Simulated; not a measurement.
The numbers below are computed, except where a source is named.
Species: the oxygen ion O4+. Configuration: [He] 2s2. Level of theory: Dirac Kohn-Sham, AM05, spin-unpolarised, spherical densities, point nucleus (a radial shooting solver on a logarithmic mesh with Libxc functionals).

Radial electron density D(r) = 4 pi r^2 rho(r):

r (bohr),D(r) (e/bohr)
0.01525,0.7370
0.01863,1.041
0.02275,1.453
0.02757,1.974
0.03367,2.670
0.04113,3.535
0.04983,4.515
0.06086,5.648
0.07434,6.800
0.09007,7.776
0.11,8.457
0.1344,8.584
0.1641,8.008
0.1989,6.806
0.2429,5.113
0.2967,3.406
0.3595,2.202
0.4391,1.681
0.5363,1.836
0.6498,2.233
0.7936,2.411
0.9694,2.080
1.184,1.373
1.435,0.6921
1.752,0.2407
2.14,0.05553
2.593,0.008581
3.167,0.0006902

D(r) has 2 maxima, at r = 0.126, 0.775 bohr, and minima at 0.457 bohr, inside which lie 2.07 electrons.

Timing: the run behind this needed 0.05 s of wall time on one thread of Arm Neoverse N1. The host was shared, so the time is rough.
